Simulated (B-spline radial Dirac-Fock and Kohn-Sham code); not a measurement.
# Ac: scattering cross sections and density moments

System: neutral actinium, configuration [Rn] 7s2 7p1 (an excited configuration).

Level of theory: Dirac-Fock orbitals of the configuration average with a finite nucleus; an atomic code on a B-spline grid.

| Property | Result |
| --- | --- |
| Sum of ⟨r⟩ | 60.55 bohr |
| Sum of ⟨r²⟩ | 136.0 bohr² |
| Sum of ⟨1/r⟩ | 741.36 per bohr |
| Langevin diamagnetic susceptibility | -108 × 10⁻⁶ cm³/mol |
| Lamb shielding (α²/3)Σ⟨1/r⟩ | 13160 ppm |

Coherent scattering is the Thomson cross section weighted by f₀², without anomalous dispersion; incoherent scattering is Klein-Nishina weighted by S. The Lamb formula is the non-relativistic shielding expression. Electron correlation is left out.

| hν (keV) | coherent (b) | incoherent (b) | incoherent per electron (b) |
| --- | --- | --- | --- |
| 2 | 4498 | 4.163 | 0.0468 |
| 8.0478 | 2413 | 14.57 | 0.164 |
| 10 | 2026 | 17.01 | 0.191 |
| 20 | 980.3 | 25.49 | 0.286 |
| 30 | 577.0 | 30.19 | 0.339 |
| 50 | 278.6 | 34.88 | 0.392 |
| 100 | 91.06 | 36.61 | 0.411 |
| 200 | 27.11 | 33.28 | 0.374 |

Incoherent scattering overtakes coherent scattering between 100 and 200 keV.

Values without a named source are computed, but for edge energies of neutral atoms, which are taken from tables.
